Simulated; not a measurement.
`CO[SiH2]S[SiH2]F` + NH₃ → `N[SiH2]S[SiH2]F` + CH₃OH  (ligand exchange at the Si–O bond)

Calculated with an electronic-structure code (gas phase, PBE0-D4/def2-TZVP geometries, no zero-point term in ΔE). CCSD(T)/CBS adds triple-zeta CCSD(T) − MP2 to the extrapolated MP2 energy (def2 sets, frozen cores). This one scheme is used for every species. One conformer a species, not always the lowest.

```
           species  SCS-MP2/def2-TZVPP energy (Eh)
`CO[SiH2]S[SiH2]F`                     -1193.01037
               NH₃                       -56.45777
 `N[SiH2]S[SiH2]F`                     -1133.92987
             CH₃OH                      -115.52242
```

(1) Work out ΔE.

Largest T1 diagnostic among the species: 0.012.

Answers

(1) ΔE = (-1133.92987) + (-115.52242) − (-1193.01037) − (-56.45777) = 0.01585 Eh = +41.6 kJ/mol. CCSD(T)/CBS gives +39.7 kJ/mol.

The D4 term adds +7.0 kJ/mol with B3LYP and +4.1 kJ/mol with PBE0; it sums over pairs of atoms, weighted by their polarisabilities, and B3LYP, whose exchange is more repulsive, gets the larger term.

B3LYP here is the variant with VWN-RPA as its local correlation; programs differ in this.

Wall-clock times of runs on species here: PBE0-D4/def2-TZVP relaxation (4 runs), 2.4 to 63 s each. They ran on 2 to 4 threads of AMD EPYC 7R13 or Arm Neoverse V1 (where recorded), plus one NVIDIA H100 GPU for one of the runs. Some shared hosts and GPUs; development build.
